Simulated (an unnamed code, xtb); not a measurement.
**Two isomers of C2H6KSi**

Structure I is `C[Si](C)[K]`, a doublet and structure II is `CC[SiH][K]`, a doublet. Both are isolated molecules in the gas phase, relaxed with r2SCAN-D4/def2-SVP; each stands in its lowest conformer found.

**Question.** Which of the two would you expect CCSD(T)/def2-SVP + ΔMP2/def2-TZVPP electronic energies to favour?

**Answer.** Structure I; the calculation gives E(II) − E(I) = +0.284 eV.

Level by level:

```csv
level,geometry,E(II) − E(I) (eV),departure from the last row (eV),"job, with rough time for the two"
GFN2-xTB,GFN2-xTB,+0.069,−0.215,optimisation
HF/STO-3G,GFN2-xTB,+0.625,+0.341,"single point, 0.6 s"
r2SCAN-D4/def2-SVP//GFN2-xTB,GFN2-xTB,+0.211,−0.073,"single point, 10 s"
r2SCAN-D4/def2-SVP,r2SCAN-D4/def2-SVP,+0.241,−0.043,"optimisation, 4.5 min"
HF/def2-SVP,r2SCAN-D4/def2-SVP,+0.168,−0.116,part of the CCSD(T) run
MP2/def2-SVP,r2SCAN-D4/def2-SVP,+0.183,−0.101,part of the CCSD(T) run
CCSD(T)/def2-SVP,r2SCAN-D4/def2-SVP,+0.160,−0.124,single point
CCSD(T)/def2-SVP + ΔMP2/def2-TZVPP,r2SCAN-D4/def2-SVP,+0.284,,"single point, 77 s"
```

As drawn, II has 1 C–C, 1 Si–H in place of 1 C–Si, 1 C–H.

The levels shown agree on the order. The largest departure from CCSD(T)/def2-SVP + ΔMP2/def2-TZVPP is that of HF/STO-3G, 0.341 eV. The last row adds to CCSD(T) the change of the MP2 difference between the two basis sets, here +0.124 eV.

With harmonic frequencies from r2SCAN-D4/def2-SVP (ideal gas, rigid rotor, one conformer each, 600 K, 1 atm): on the last row, ΔE + ΔZPE = +0.268 eV. A mode under 50 cm⁻¹ makes harmonic enthalpies and free energies unreliable, so none is given.

Open shells are spin-unrestricted, with notable spin contamination under HF/STO-3G. The correlated steps freeze 12 core orbitals; the last core shell of K is correlated, in a basis made for valence electrons. Programs: unnamed code, xtb 6.7.1; the last row on 2 threads of Arm Neoverse V1 on a shared host.
